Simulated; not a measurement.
Values are calculated unless marked as measured or tabulated.
Pb III, configuration [Hg]. Code: a radial shooting solver on a logarithmic mesh with Libxc functionals. Model: scalar-relativistic Kohn-Sham, PBE, spin-polarised, spherical densities, point nucleus.

Normalised radial functions P(r) = r R(r), r in bohr:

| r | 5p | 5d | 6s |
|---|---|---|---|
| 0.00268 | 0.0146 | 0.0002 | 0.0650 |
| 0.003603 | 0.0235 | 0.0003 | 0.0746 |
| 0.004883 | 0.0379 | 0.0008 | 0.0825 |
| 0.006564 | 0.0597 | 0.0017 | 0.0854 |
| 0.008826 | 0.0920 | 0.0036 | 0.0798 |
| 0.01187 | 0.1374 | 0.0077 | 0.0612 |
| 0.01595 | 0.1958 | 0.0162 | 0.0258 |
| 0.02145 | 0.2606 | 0.0328 | -0.0261 |
| 0.02884 | 0.3118 | 0.0635 | -0.0849 |
| 0.03877 | 0.3120 | 0.1152 | -0.1269 |
| 0.05213 | 0.2130 | 0.1911 | -0.1171 |
| 0.07008 | -0.0098 | 0.2792 | -0.0310 |
| 0.09422 | -0.2943 | 0.3370 | 0.1048 |
| 0.1267 | -0.4505 | 0.2898 | 0.1862 |
| 0.1717 | -0.2472 | 0.0674 | 0.0901 |
| 0.2308 | 0.2723 | -0.2655 | -0.1443 |
| 0.3103 | 0.6512 | -0.4906 | -0.2630 |
| 0.4172 | 0.3848 | -0.3582 | -0.0548 |
| 0.561 | -0.4280 | 0.1396 | 0.3035 |
| 0.7542 | -1.1007 | 0.7035 | 0.3768 |
| 1.014 | -1.1302 | 0.9822 | -0.0038 |
| 1.363 | -0.6944 | 0.8776 | -0.5300 |
| 1.833 | -0.2687 | 0.5668 | -0.7923 |
| 2.464 | -0.0626 | 0.2672 | -0.6752 |
| 3.313 | -0.0078 | 0.0869 | -0.3699 |
| 4.455 | -0.0004 | 0.0175 | -0.1251 |
| 5.989 | 0.0000 | 0.0018 | -0.0228 |

5p: eigenvalue -102.61 eV, 3 radial nodes at r = 0.0693, 0.200, 0.486 bohr, <r> = 0.977 bohr, 90 % of the charge inside 1.41 bohr. 5d: eigenvalue -37.847 eV, 2 radial nodes at r = 0.183, 0.523 bohr, <r> = 1.29 bohr, 90 % of the charge inside 1.95 bohr. 6s: eigenvalue -27.443 eV, 5 radial nodes at r = 0.0187, 0.0753, 0.194, 0.436, 1.01 bohr, <r> = 2.18 bohr, 90 % of the charge inside 3.14 bohr.

Run time: the calculation behind this took 0.4 s on one thread (processor not recorded).
